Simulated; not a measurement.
The gradient vanishes at this geometry of Ge2H5O (charge -1) (point group C1).

```xyz
8

Ge    -1.0481     0.9774     0.5306
Ge     1.1852    -0.2272     0.1164
O     -2.2139    -0.2391    -0.3984
H     -0.7724     1.8974    -0.7788
H      1.4208    -1.5103     1.0162
H      2.4616     0.6304     0.5059
H      1.6091    -0.7867    -1.3050
H     -2.6423    -0.7420     0.3130
```
Charge -1, spin multiplicity 1.

Q: A frequency calculation with PBE/def2-TZVPD, restricted as run follows. What does it show?

A: Minimum. Modes (cm⁻¹): 88, 106, 180, 222, 311, 341, 498, 586, 649, 773, 846, 858 (the lowest ones). Another start of this set ends 2.43 kcal/mol lower at this level ([OH][GeH2][GeH2-]; C1).
